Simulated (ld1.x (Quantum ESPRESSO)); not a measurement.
## O (Z = 8) ultrasoft: all-electron and pseudo phase curves

- Element: O
- Generator: ld1.x (Quantum ESPRESSO) 7.5
- Type: ultrasoft
- Functional: LDA (PZ)
- Relativity: scalar-relativistic
- Frozen core: [He]
- Valence charge: 6
- Reference configuration: 2s2 2p2 (charge +2)
- Partial waves: 2s (bound): rcut 0.65, rcutus 0.80 bohr; 2s channel at -2.3 Ry: rcut 0.65, rcutus 0.80 bohr; 2p (bound): rcut 1.40, rcutus 1.85 bohr; 2p channel at -1.7 Ry: rcut 1.40, rcutus 1.85 bohr; 3d channel at 0.1 Ry: rc 1.50 bohr
- Local potential: the d channel
- Core correction: Bessel-smoothed model core inside 0.75 bohr
- Augmentation charge: PSQ, radius 0.55 bohr

The phase is arctan(r·u′/u) with u = r·R(r), unwrapped; energies in Ry, scanned from -6 to 5 Ry. A pole is an energy at which the radial function vanishes at the test radius. The pseudo phase is shifted by a multiple of π to meet the all-electron one at the reference energy, and phase errors are pseudo minus all-electron; the curves can meet again beyond the range given. Levels narrower than the energy grid can be missing from the lists of poles.

```csv
channel,radius (bohr),reference energy (Ry),"poles, all-electron","poles, pseudo",unbroken range about the reference energy with phases within 0.05 rad,phase error 1 Ry above the reference energy (rad)
s,1.99,-4.26,-3.91,-3.91,the whole range,+0.000
p,1.99,-3.19,-2.84,"-2.85, 0.92",below -0.6,-0.001
d,1.99,0.10,3.10,3.11,the whole range,+0.000
```

Phases in the p channel:

```
E (Ry)  all-electron  pseudo
 -6.00         1.306   1.295
 -5.74         1.295   1.283
 -5.48         1.281   1.269
 -5.22         1.264   1.252
 -4.96         1.243   1.231
 -4.70         1.215   1.203
 -4.44         1.177   1.164
 -4.18         1.118   1.105
 -3.92         1.009   0.995
 -3.66         0.740   0.723
 -3.40        -0.263  -0.274
 -3.14        -1.274  -1.275
 -2.88        -1.549  -1.551
 -2.62        -1.664  -1.666
 -2.36        -1.733  -1.734
 -2.10        -1.783  -1.784
 -1.84        -1.827  -1.827
 -1.58        -1.868  -1.868
 -1.32        -1.911  -1.913
 -1.06        -1.960  -1.967
 -0.80        -2.017  -2.039
 -0.54        -2.087  -2.151
 -0.28        -2.178  -2.360
 -0.02        -2.302  -2.866
  0.24        -2.478  -3.831
  0.50        -2.731  -4.400
  0.76        -3.070  -4.632
  1.02        -3.447  -4.754
  1.28        -3.775  -4.834
  1.54        -4.014  -4.895
  1.80        -4.179  -4.947
  2.06        -4.296  -4.994
  2.32        -4.381  -5.040
  2.58        -4.445  -5.088
  2.84        -4.495  -5.139
  3.10        -4.536  -5.195
  3.36        -4.569  -5.259
  3.62        -4.598  -5.332
  3.88        -4.622  -5.419
  4.14        -4.644  -5.521
  4.40        -4.663  -5.644
  4.66        -4.680  -5.790
  4.92        -4.697  -5.958
```

The calculation behind this took 1 s of wall time on one thread (processor not recorded).
